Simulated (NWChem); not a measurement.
```tsv
	SMILES	formula	geometry optimised at
A	[SiH3]B(Cl)Cl	BSiH3Cl2	PBE0/def2-SVP
B	C[Si]O	CH4OSi, singlet	PBE-D3(BJ)/def2-SVP
C	C[O][AlH2]	CH5AlO	PBE0/def2-SVP
D	FC1=C(F)CC1	C4H4F2	PBE0/def2-SVP
```

Problem. Rank by dipole moment, lowest first, as NWChem gives it at CAM-B3LYP/def2-SVP. Flexible species stand in one conformer each, which need not be the lowest.

Solution. A (0.22 D), B (0.54 D), C (0.98 D), D (2.06 D)
